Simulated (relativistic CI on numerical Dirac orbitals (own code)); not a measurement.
One change at a time: Mt51+

Base calculation: Dirac-Coulomb-Breit CI, orbitals from a KLI potential per configuration, model QED (radiative potential, 1s self-energy scaled to tabulated hydrogen-like ionisation energies), unscaled Slater integrals.

Configurations in the expansion (outside the closed core [Ar] 3d10): 4s²4p⁶4d¹⁰4f¹², 4s²4p⁶4d⁹4f¹³, 4s²4p⁶4d¹⁰4f¹¹5s, 4s²4p⁶4d⁸4f¹⁴, 4s²4p⁶4d¹⁰4f¹⁰5s², 4s²4p⁵4d¹⁰4f¹³, 4s²4p⁶4d¹⁰4f¹¹5p, 4s²4p⁶4d¹⁰4f¹⁰5s5p, 4s²4p⁶4d⁹4f¹²5s, 4s²4p⁴4d¹⁰4f¹⁴, 4s²4p⁶4d⁸4f¹³5s, 4s4p⁶4d¹⁰4f¹³, 4s²4p⁶4d¹⁰4f¹¹5f, 4s²4p⁵4d¹⁰4f¹¹5s², 4p⁶4d¹⁰4f¹⁴, 4s4p⁶4d⁹4f¹⁴. Levels of other configurations are missing.

Variants: (1) QED terms removed. Shifts of the energy above 4s²4p⁶4d¹⁰4f¹² ³H6, in eV, for the lowest level and the first level of each name with at least 55 % of one term (blank where a level changes its place among those of its configuration and J or its character, or is not in the variant):

```csv
Level,Base,Δ(1)
4s²4p⁶4d¹⁰4f¹² ³H6,0.000,0.000
4s²4p⁶4d¹⁰4f¹² ³F4,1.969,+0.001
4s²4p⁶4d¹⁰4f¹² ³P0,22.748,-0.002
4s²4p⁶4d¹⁰4f¹² ³H5,31.826,-0.106
4s²4p⁶4d¹⁰4f¹² ³F3,35.141,-0.106
4s²4p⁶4d¹⁰4f¹² ³P2,42.133,-0.106
4s²4p⁶4d¹⁰4f¹² ¹I6,43.705,-0.104
4s²4p⁶4d¹⁰4f¹² ³P1,46.888,-0.106
4s²4p⁶4d¹⁰4f¹² ³H4,65.935,-0.213
4s²4p⁶4d¹⁰4f¹² ¹S0,89.027,-0.209
4s²4p⁶4d¹⁰4f¹¹5s ⁵I°8,413.930,-2.469
4s²4p⁶4d¹⁰4f¹¹5s ³I°7,416.858,-2.469
4s²4p⁶4d¹⁰4f¹¹5s ³D°3,431.834,-2.470
4s²4p⁶4d¹⁰4f¹¹5s ⁵I°7,445.995,-2.576
4s²4p⁶4d¹⁰4f¹¹5s ³K°8,454.332,-2.573
4s²4p⁶4d¹⁰4f¹¹5s ³P°0,459.927,-2.575
4s²4p⁶4d¹⁰4f¹¹5s ³I°6,461.210,-2.575
4s²4p⁶4d¹⁰4f¹¹5s ³L°9,462.553,-2.575
4s²4p⁶4d¹⁰4f¹¹5s ⁵D°4,463.320,-2.577
4s²4p⁶4d¹⁰4f¹¹5s ⁵I°5,481.008,-2.681
```

At this charge energies of transitions that change n are usually good to better than 1 %, and those within a shell (Δn = 0) to a few per cent.

Ionisation energy from the two ground configurations alone: base 2902.79 eV.

LS names give the leading component of a level, which can be under half, so a name can repeat, a term be missing and a line seem to break the LS rules.

Run times: of two timed runs behind this, the shorter took 2.9 s of wall time and the longer 3.5 s, on one thread (processor not recorded).
